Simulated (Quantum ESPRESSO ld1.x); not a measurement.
All-electron atom: Np LXXVIII in [Ne] 3s2 3p4.

Method: Dirac Kohn-Sham, LDA (Slater exchange, Perdew-Zunger correlation), spin-unpolarised, spherical densities, point nucleus; open shells are shared between the two j in proportion to 2j + 1; computed with ld1.x of Quantum ESPRESSO 7.5.

Energy parts (eV):
| part | energy |
|---|---|
| total | -576040 |
| kinetic | 749668 |
| electron-nucleus | -1367753 |
| Hartree | 47934 |
| exchange-correlation | -5889 |

Orbitals (lengths in bohr, moments of r in powers of bohr; <r^-3> diverges for s and p1/2):
orbital     occ.  eigenvalue (eV)  <r^-3>      <r>  <1/r>  small-component weight
1s1/2          2          -125975       -  0.01342  125.5                1.31e-01
2s1/2          2         -29146.1       -  0.05507  32.08                3.14e-02
2p1/2          2         -28438.8       -  0.04451  31.89                3.14e-02
2p3/2          4         -24321.3   37600  0.05459  23.31                2.66e-02
3s1/2          2         -11608.8       -   0.1359  12.52                1.23e-02
3p1/2    1.33333         -11348.6       -   0.1265  12.40                1.22e-02
3p3/2    2.66667         -10236.9   11130   0.1418  10.04                1.09e-02

The highest occupied level is 3p3/2 at -10236.9 eV. The density falls to 0.001 e/bohr^3 at r = 0.45 bohr. For comparison, the ionisation energy in NIST's Atomic Spectra Database is 10300 eV (theoretical). In exact Kohn-Sham theory the highest level is minus the ionisation energy; the functional's error, spin-orbit coupling or QED terms that a run lacks, the filling of open shells and the uncertainty of a tabulated value can all part the two. Summed over all electrons, <r^2> = 0.1570 bohr^2, which gives a Langevin (diamagnetic) susceptibility term of -0.124 x 10^-6 cm^3/mol.

Beside tabulated values, note that spin-unpolarised runs miss the spin-polarisation part of the exchange energy of open shells.

The calculation behind this took 0.68 s of wall time on one thread (processor not recorded).
